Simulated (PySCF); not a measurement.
Ligands exchanged one at a time, B OH-SiH3. Gas-phase values, no solvent. One relaxed conformer stands for each flexible species; it need not be the lowest. Strings in code marks are SMILES.

The T1 excitation (TDA) from two functionals at the same geometries (B3LYP-D3(BJ)/def2-TZVP), both in PySCF: PBE-D3(BJ)/def2-TZVP and B3LYP-D3(BJ)/def2-TZVP. B3LYP has the VWN-RPA correlation part, as in Gaussian. Excitations are Tamm–Dancoff values on a coarser integration grid. The basis has no diffuse functions, so Rydberg states are missing or too high.

```csv
species,B3LYP-D3(BJ)/def2-TZVP (eV)
0 of 3 OH replaced by SiH3 (`OB(O)O`),7.28
"1 of 3 OH replaced by SiH3 (`[SiH3]B(O)O` (H–O–B–Si torsion 1°, Si–B–O–H torsion -1°))",5.34
2 of 3 OH replaced by SiH3,3.38
3 of 3 OH replaced by SiH3 (`[SiH3]B([SiH3])[SiH3]`),2.58
```

**Question.** What does PBE-D3(BJ)/def2-TZVP give for each?

**Answer.** 
- 0 of 3 OH replaced by SiH3 (`OB(O)O`): 6.61
- 1 of 3 OH replaced by SiH3 (`[SiH3]B(O)O` (H–O–B–Si torsion 1°, Si–B–O–H torsion -1°)): 5.03
- 2 of 3 OH replaced by SiH3: 3.17
- 3 of 3 OH replaced by SiH3 (`[SiH3]B([SiH3])[SiH3]`): 2.35
Over these rows, drawn at random from the members with no instability flagged (it was tested for open shells, ions and some series alone), PBE minus B3LYP-D3(BJ): mean -0.36 eV, from -0.67 eV to -0.21 eV.
